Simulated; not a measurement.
Species: Ru XII. Configuration: [Ar] 3d10 4s2 4p3. Calculated with a radial shooting solver on a logarithmic mesh with Libxc functionals: Dirac Kohn-Sham, relativistic LDA (MacDonald-Vosko exchange, VWN5 correlation), spin-unpolarised, spherical densities, finite nucleus; open shells fill j = l - 1/2 first; Fermi nuclear charge, rms radius 4.4809 fm.

Normalised radial functions P(r) = r R(r) (large component), r in bohr:

```
   r/bohr * 3p1/2, o 4p1/2, + 4p3/2 (the largest magnitude, 1.72, reaches the edge; | marks zero, & curves that meet)
 0.003528                             &
 0.004557                             &
 0.005839                             &*
 0.007483                             &*
 0.009666                             |&*
  0.01239                             |&*
    0.016                             |+o*
   0.0205                             | &  *
  0.02628                             |  &   *
  0.03394                             |   &    *
  0.04349                             |    &      *
  0.05618                             |     &       *
    0.072                             |      &       *
  0.09226                             |     &       *
   0.1192                             |   &    *
   0.1527                            o&
   0.1973                  *    o+    |
   0.2528       *           &         |
    0.324  *                &         |
   0.4185    *                   +o   |
   0.5363           *                 |   +o
   0.6927                   *         |             +o
   0.8877                         *   |                 +o
    1.138                            *|               &
    1.469                             *        &
    1.883                             *  o+
    2.432                             *&
    3.117                             &
```

3p1/2: eigenvalue -677.33 eV, 1 radial node at r = 0.154 bohr, <r> = 0.394 bohr, 90 % of the charge inside 0.595 bohr. 4p1/2: eigenvalue -238.33 eV, 2 radial nodes at r = 0.148, 0.473 bohr, <r> = 0.966 bohr, 90 % of the charge inside 1.39 bohr. 4p3/2: eigenvalue -233.58 eV, 2 radial nodes at r = 0.152, 0.485 bohr, <r> = 0.984 bohr, 90 % of the charge inside 1.41 bohr.

The calculation behind this took 0.1 s of wall time on one thread (processor not recorded).
